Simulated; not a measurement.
All-electron atom: Mt in [Rn] 5f14 6d7 7s2 (a chosen configuration; the ground configuration is not known). Calculated with a radial shooting solver on a logarithmic mesh with Libxc functionals: scalar-relativistic Kohn-Sham, LB94 model potential, spin-unpolarised, spherical densities, finite nucleus; Fermi nuclear charge, rms radius 6.02 fm (estimated from 0.836 A^(1/3) + 0.57 fm).

Normalised radial functions P(r) = r R(r), r in bohr:

r	5p	7s	6d
0.002559	0.0498	0.0626	0.0003
0.004102	0.0983	0.0618	0.0008
0.006524	0.1837	0.0451	0.0027
0.01046	0.3190	0.0038	0.0087
0.01664	0.4693	-0.0551	0.0254
0.02667	0.4958	-0.0905	0.0667
0.04242	0.1467	-0.0287	0.1388
0.068	-0.5359	0.1068	0.1923
0.1082	-0.5206	0.0608	0.0738
0.1734	0.7151	-0.1637	-0.2147
0.2758	0.5147	0.0390	-0.1343
0.4421	-1.4231	0.1928	0.3485
0.7031	-1.1879	-0.2999	0.1049
1.127	-0.1965	-0.0658	-0.6406
1.793	-0.0060	0.6212	-0.7639
2.874	0.0000	0.6187	-0.4113
4.571	0.0000	0.2298	-0.1198
7.329	0.0000	0.0265	-0.0136

5p: eigenvalue -435.56 eV, 3 radial nodes at r = 0.0473, 0.135, 0.312 bohr, <r> = 0.551 bohr, 90 % of the charge inside 0.780 bohr. 7s: eigenvalue -12.889 eV, 6 radial nodes at r = 0.0108, 0.0470, 0.122, 0.264, 0.538, 1.17 bohr, <r> = 2.62 bohr, 90 % of the charge inside 3.85 bohr. 6d: eigenvalue -10.961 eV, 3 radial nodes at r = 0.123, 0.314, 0.751 bohr, <r> = 1.94 bohr, 90 % of the charge inside 2.99 bohr.

Run time: the calculation behind this needed 2 s on one thread (processor not recorded).
